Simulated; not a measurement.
**A geometry optimisation of CHBBrCl with PBE0-D3(BJ)/def2-SVP**

The starting geometry of this gas-phase singlet was optimised with GFN2-xTB; its bonds are those of `Cl[BH-]=[C+]Br`.

```xyz
5

C     0.5047   -0.0027   -0.5909
B    -0.0869    0.3334    0.6255
Br    1.7122   -0.2473   -1.8836
Cl   -1.6751    0.2740    1.2908
H     0.8363    0.7443    1.2446
```

Problem. Predict what it relaxes into with PBE0-D3(BJ)/def2-SVP.

Solution. It rearranges to `ClB=CBr`. Contacts that open: B2–H5 (1.19 → 2.24 Å). Contacts that close: C1–H5 (2.01 → 1.09 Å).

The energy falls by 1.56 eV over 20 steps:

```
step  E − E(last) (eV)
   1             1.556
   3             1.468
   5             1.460
   7             1.216
   9             0.661
  12             0.147
  14             0.033
  16             0.004
  18             0.000
  20             0.000
```

Final geometry (Å):

```yaml
atoms:
  - { symbol: C, position_ang: [0.8654, 0.3005, 0.1075] }
  - { symbol: B, position_ang: [-0.4552, 0.2455, 0.5463] }
  - { symbol: Br, position_ang: [1.1927, -0.2237, -1.6868] }
  - { symbol: Cl, position_ang: [-2.0586, 0.1692, 1.0500] }
  - { symbol: H, position_ang: [1.7469, 0.6102, 0.6693] }
```

The end wasn't checked by frequencies. Run with an electronic-structure code, 57 s on 1 thread of Arm Neoverse V1 (shared host).
